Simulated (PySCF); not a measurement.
Cu(Cp)(CO) (C₆H₅CuO), SMILES [O+]#[C-]->[Cu+].c1cc[cH-]c1 (of its parts, which are bonded in the computed structure), neutral, multiplicity 1. Atoms are numbered in the order given.

```xyz
13

Cu     0.0000     0.0000     0.3853
C      0.7131    -0.9815    -1.4504
C      1.1538     0.3749    -1.4504
C      0.0000     1.2132    -1.4504
C     -1.1538     0.3749    -1.4504
C     -0.7131    -0.9815    -1.4504
H      1.3539    -1.8634    -1.4691
H      2.1906     0.7118    -1.4691
H      0.0000     2.3034    -1.4691
H     -2.1906     0.7118    -1.4691
H     -1.3539    -1.8634    -1.4691
O      0.0000     0.0000     3.3210
C      0.0000     0.0000     2.1862
```

Coordinates come from a ωB97X-D3(BJ)/def2-SVP optimisation. The spin state was assumed, not searched. The isomer is the one that the SMILES or the coordinates give; other isomers of the formula were not compared.

Computed with HF/pcSseg-1 in PySCF.

GIAO shieldings, no solvent; atoms alike by connectivity are averaged. δ = σ(ref) − σ: ¹³C against TMS (σ = 192.6 ppm); ¹H against TMS (σ = 31.99 ppm); ¹⁷O against H2O (σ = 333.0 ppm), references at their B3LYP-D3(BJ)/def2-TZVP geometries, non-relativistic.

| nucleus | atoms | count | δ (ppm) |
|---|---|---|---|
| ¹³C | C13 | 1 | 216.8 |
| ¹³C | C2, C3, C4, C5, C6 | 5 | 101.5 |
| ¹H | H7, H8, H9, H10, H11 | 5 | 6.25 |
| ¹⁷O | O12 | 1 | 421.2 |
